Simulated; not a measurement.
Md I, configuration [Rn] 5f13 7s2 (the NIST ground configuration).

Method: scalar-relativistic Kohn-Sham, PBE, spin-unpolarised, spherical densities, finite nucleus; Fermi nuclear charge, rms radius 5.89 fm (estimated from 0.836 A^(1/3) + 0.57 fm); computed with a radial shooting solver on a logarithmic mesh with Libxc functionals.

Energy parts (eV):
part                       energy
total                  -968954.23
kinetic                1190496.84
electron-nucleus      -2500239.86
Hartree                 356051.80
exchange-correlation    -15263.00

Orbitals (lengths in bohr, moments of r in powers of bohr; r(90%) holds 90 % of the orbital's charge):
| orbital | occ. | eigenvalue (eV) | <r> | <r^4> | r(90%) | <r^2> |
|---|---|---|---|---|---|---|
| 1s | 2 | -146209.6 | 0.01181 | 1.171e-07 | 0.0221 | 0.0001988 |
| 2s | 2 | -28369.42 | 0.04950 | 0.00001525 | 0.0777 | 0.002931 |
| 2p | 6 | -22697.00 | 0.04751 | 0.00001547 | 0.0779 | 0.002774 |
| 3s | 2 | -7368.059 | 0.1281 | 0.0005362 | 0.189 | 0.01883 |
| 3p | 6 | -5826.060 | 0.1346 | 0.0006937 | 0.202 | 0.02105 |
| 3d | 10 | -4676.170 | 0.1231 | 0.0005440 | 0.190 | 0.01770 |
| 4s | 2 | -1972.910 | 0.2748 | 0.01034 | 0.393 | 0.08519 |
| 4p | 6 | -1471.202 | 0.3003 | 0.01517 | 0.433 | 0.1023 |
| 4d | 10 | -1032.967 | 0.3102 | 0.01859 | 0.457 | 0.1105 |
| 4f | 14 | -592.6290 | 0.2995 | 0.01866 | 0.459 | 0.1040 |
| 5s | 2 | -453.6108 | 0.5561 | 0.1666 | 0.783 | 0.3457 |
| 5p | 6 | -292.2606 | 0.6320 | 0.2855 | 0.897 | 0.4483 |
| 5d | 10 | -141.5672 | 0.7293 | 0.5486 | 1.06 | 0.6041 |
| 5f | 13 | -5.4278 | 1.090 | 5.774 | 1.76 | 1.494 |
| 6s | 2 | -61.6992 | 1.229 | 4.154 | 1.75 | 1.691 |
| 6p | 6 | -25.2916 | 1.587 | 12.71 | 2.32 | 2.855 |
| 6d | 0 | -0.3836 | 4.494 | 2125 | 7.98 | 27.18 |
| 7s | 2 | -4.0748 | 3.815 | 452.9 | 5.70 | 16.64 |
| 7p | 0 | -0.8178 | 6.398 | 4072 | 9.82 | 47.76 |

The highest occupied level is 7s at -4.075 eV. Summed over all electrons, <r^2> = 86.36 bohr^2, which gives a Langevin (diamagnetic) susceptibility term of -68.4 x 10^-6 cm^3/mol.

Timing: the run behind this needed 0.23 s (wall time) on one thread (processor not recorded).
